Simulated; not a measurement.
Lr64+, 39 electrons, occupied as [Kr] 4d3 (the NIST ground configuration). All-electron calculation, scalar-relativistic Kohn-Sham, LDA (Slater exchange, VWN5 correlation), spin-polarised, spherical densities, finite nucleus; open shells are filled with parallel spins first (spin-orbit coupling, left out, can overturn this in heavy ions); Fermi nuclear charge, rms radius 5.95 fm (estimated from 0.836 A^(1/3) + 0.57 fm). Program: a radial shooting solver on a logarithmic mesh with Libxc functionals.

Normalised radial functions P(r) = r R(r), r in bohr:

r           3d up    4s up
0.000489   0.0000   0.3081
0.0006267  0.0001   0.3578
0.000803   0.0001   0.4127
0.001037   0.0002   0.4740
0.001329   0.0004   0.5364
0.001703   0.0007   0.5989
0.002183   0.0014   0.6569
0.00282    0.0027   0.7046
0.003613   0.0052   0.7284
0.00463    0.0099   0.7166
0.005934   0.0187   0.6523
0.007665   0.0357   0.5117
0.009822   0.0663   0.2888
0.01259    0.1211  -0.0218
0.01613    0.2165  -0.3964
0.02083    0.3832  -0.7811
0.0267     0.6415  -1.0325
0.03421    1.0240  -1.0112
0.04384    1.5376  -0.5931
0.05664    2.1563   0.2309
0.07258    2.7085   1.1111
0.093      3.0077   1.5230
0.1192     2.8632   0.9757
0.1527     2.2477  -0.4594
0.1973     1.3569  -1.9686
0.2528     0.6084  -2.4172
0.324      0.1842  -1.7313
0.4151     0.0337  -0.7470
0.5363     0.0030  -0.1715
0.6872     0.0001  -0.0203
0.8806     0.0000  -0.0010
1.128      0.0000  0.0000

3d up: eigenvalue -8699.0 eV, 0 radial nodes, <r> = 0.118 bohr, 90 % of the charge inside 0.181 bohr. 4s up: eigenvalue -5456.0 eV, 3 radial nodes at r = 0.0124, 0.0531, 0.142 bohr, <r> = 0.247 bohr, 90 % of the charge inside 0.349 bohr.

The run behind this took 0.27 s on one thread (processor not recorded).
